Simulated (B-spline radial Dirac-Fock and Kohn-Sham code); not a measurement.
Level of theory: relaxed Dirac-Fock hole states (ΔSCF) with Breit and QED corrections and a finite nucleus; a radial B-spline solver. Correlation energy is missing from these numbers.

Question: An atom or ion in its tabulated ground configuration has these computed binding energies (the last is its least bound level). Which is it?

```tsv
level	binding energy (eV)
1s	190441.7
2s	45307.4
2p1/2	44311.8
2p3/2	34527.1
3p1/2	17052.2
3p3/2	14434.9
3d	13687.1
```

Answer: Ds⁹⁰⁺: Z = 110 with 20 electrons, [Ar] 3d2. The hydrogen-like estimate √(E/Ry) = 118.3 for the K level lies 8.3 above Z (screening lowers it, relativity raises it); the outermost level, at 13687.1 eV, points to the charge.

Question: Identify the element and charge state from the binding energies below (tabulated ground configuration; the least bound level is included).

```
level  binding energy (eV)
    K             130834.3
   L1              31545.7
   L2              30836.4
   L3              26482.5
```

Answer: Pu⁸⁴⁺: Z = 94 with 10 electrons, [He] 2s2 2p6. The hydrogen-like estimate √(E/Ry) = 98.1 for the K level lies 4.1 above Z (screening lowers it, relativity raises it); the outermost level, at 26482.5 eV, points to the charge.
